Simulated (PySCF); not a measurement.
FGaH4O3, neutral, multiplicity 1.

```xyz
9

Ga     0.1475    -0.1176    -0.1250
F      1.2340     1.2090     0.3349
O      0.6489    -1.7859     0.2433
H      1.4127    -1.8396     0.8276
O     -1.0315     0.2149    -1.4381
H     -1.1075    -0.4689    -2.1106
O     -1.2633     0.6579     1.2090
H     -1.9558     0.8757     0.5603
H     -0.8603     1.5019     1.4703
```
Charge 0, spin multiplicity 1.

Geometry: ωB97X-D3(BJ)/def2-SVP. The structure was generated by enumeration; whether it is a known compound was not checked. One conformer was computed; it need not be the lowest.

Method: PBE/pcSseg-1 run with PySCF. Non-relativistic, no solvent.

**Question.** Give the absolute GIAO shielding of each atom: isotropic value and principal components (ppm). (The exact figures need the calculation; the answer reports its results.)

**Answer.** 
```tsv
atom	σ(iso)	σ11	σ22	σ33	span
Ga1	1500.3	1249.9	1526.5	1724.7	474.8
F2	346.9	277.5	335.7	427.4	149.8
O3	307.0	284.0	301.3	335.7	51.7
H4	30.4	21.7	24.8	44.6	23.0
O5	310.3	272.7	318.7	339.6	66.9
H6	30.3	21.2	24.5	45.2	24.0
O7	277.2	227.8	299.5	304.4	76.7
H8	28.0	19.3	26.3	38.5	19.2
H9	28.5	20.7	25.2	39.5	18.8
```
